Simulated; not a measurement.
Problem. These are the eigenvalues of the occupied orbitals of an atom or ion with whole-number occupations (hartree). Method: scalar-relativistic Kohn-Sham, SCAN, spin-polarised, spherical densities, finite nucleus; meta-GGA in the generalised Kohn-Sham scheme; Fermi nuclear charge, rms radius of each element as measured or else 0.836 A^(1/3) + 0.57 fm; computed with a radial shooting solver on a logarithmic mesh with Libxc functionals.

1s up: -3908.014
1s down: -3908.004
2s up: -782.7426
2s down: -782.6344
2p up: -671.8298
2p down: -671.7178
3s up: -251.4040
3s down: -251.3273
3p up: -219.9348
3p down: -219.8451
3d up: -191.2013
3d down: -191.0669
4s up: -111.2060
4s down: -110.7426
4p up: -99.82346
4p down: -99.37458
4d up: -88.39414
4d down: -87.94842

Which element is it, and in what charge state? The configuration may be excited. Open shells, if any, are filled with parallel spins first.

Solution. Z = 88, radium, charge +45: Ra45+ in [Kr] 4d7. The list shows which subshells hold electrons but not how many an open one holds; the 1s level, -3908 hartree, gives Z - s = 88.4 by -(Z - s)^2/2, which with screening and relativity narrows Z to a few neighbours, and the depths of the outer levels then fix element, charge and occupations together.

Cost: the run behind this took 0.18 s of wall time on one thread (processor not recorded).
